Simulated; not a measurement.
Reaction (cleavage of the P–Si bond): `NC[SiH2]P` + `[OH][AlH2]` → `[AlH2][O]P` + `NC[SiH3]`

Isolated molecules relaxed with PBE0-D4/def2-TZVP; ΔE leaves out vibrations. CCSD(T)/CBS is the MP2 limit (def2-TZVPP, def2-QZVPP) plus CCSD(T) − MP2 in def2-TZVPP, frozen cores. This one scheme is used for every species. Functionals use def2-TZVPP. B3LYP here is the variant with VWN-RPA as its local correlation; programs differ in this. Each species was taken in one conformer, which may not be the lowest.

`NC[SiH2]P`:

```xyz
12

N    -0.176   -1.213   -1.451
C     0.173    0.180   -1.210
Si   -0.531    0.762    0.438
P     0.261   -0.604    2.056
H     0.216   -1.546   -2.322
H     0.173   -1.812   -0.714
H     1.252    0.404   -1.237
H    -0.287    0.803   -1.986
H    -2.013    0.638    0.449
H    -0.158    2.186    0.661
H     1.480    0.109    2.208
H    -0.389    0.093    3.108
```

`[OH][AlH2]`:

Cartesian coordinates in Å:
```
O 0.502 -1.061 -0.319
Al -0.025 0.450 0.243
H -0.005 -1.606 -0.918
H -1.426 1.018 -0.231
H 0.953 1.200 1.226
```

`[AlH2][O]P`:

Z-matrix (Å, degrees):
```
Al
O 1 1.689
H 1 1.576 2 116.4
H 1 1.580 2 118.3 3 180.0
P 2 1.623 1 150.2 3 -170.1
H 5 1.432 2 101.1 1 -39.5
H 5 1.428 2 99.3 1 -132.5
```

`NC[SiH3]`:

Z-matrix (Å, degrees):
```
C
Si 1 1.883
N 1 1.458 2 110.1
H 1 1.102 2 109.4 3 -127.3
H 1 1.095 2 107.0 3 118.1
H 2 1.489 1 110.0 3 174.3
H 2 1.490 1 109.4 3 55.2
H 2 1.485 1 111.0 3 -64.6
H 3 1.012 1 111.3 2 178.1
H 3 1.012 1 110.9 2 -62.8
```

```csv
level,ΔE (kJ/mol),difference from CCSD(T)/CBS
r2SCAN-D4,38.4,3.7
ωB97X-V,28.9,-5.8
ωB97M-V,28.7,-6.0
B2PLYP,25.6,-9.1
PBE,42.9,8.2
PBE0,39.8,5.1
B3LYP,21.7,-13.0
HF/def2-TZVPP,0.9,-33.8
MP2/def2-TZVPP,36.5,1.8
CCSD/def2-TZVPP,28.5,-6.2
CCSD(T)/def2-TZVPP,33.2,-1.5
HF/def2-QZVPP,-1.8,-36.5
MP2/def2-QZVPP,36.5,1.8
SCS-MP2/def2-QZVPP,25.7,-9.0
HF/CBS(def2),-2.2,-36.9
CCSD/CBS(def2),30.1,-4.6
CCSD(T)/CBS,34.7,0
```

Largest T1 diagnostic among the species: 0.014.

In def2-TZVPP, CCSD(T) changes the Hartree–Fock value by +32.2 kJ/mol (the triples alone add +4.7 kJ/mol) and MP2 changes it by +35.6 kJ/mol. The D4 term adds +5.1 kJ/mol with B3LYP and +2.9 kJ/mol with PBE0; it sums over pairs of atoms, weighted by their polarisabilities, and B3LYP, whose exchange is more repulsive, gets the larger term. From PBE to PBE0 (25 % exact exchange), in def2-TZVPP and without D4, ΔE moves by −3.1 kJ/mol.

CCSD(T)/CBS has its own doubt, a few kJ/mol and more with outer-core shells, so smaller differences from it don't rank the levels.

Wall times of runs on species here (5 to 12 atoms): PBE0-D4/def2-TZVPP single point (4 runs), 0.7 to 2.4 s each on 2 to 4 threads; wB97X-V/def2-TZVPP single point (4 runs), 2.2 to 7 s each on 2 to 4 threads; wB97M-V/def2-TZVPP single point (4 runs), 2.8 to 9 s each on 2 to 4 threads; MP2/def2-QZVPP single point (3 runs), 14 to 17 s each on 2 to 4 threads; CCSD(T)/def2-TZVPP single point (4 runs), 2.9 to 88 s each on 2 to 4 threads; PBE0-D4/def2-TZVP vibrational analysis (3 runs), 22 to 81 s each on 2 threads. They ran on Arm Neoverse V2 or Intel Xeon Platinum 8259CL (where recorded). Some hosts were shared, so the times are rough. The program was a development build.
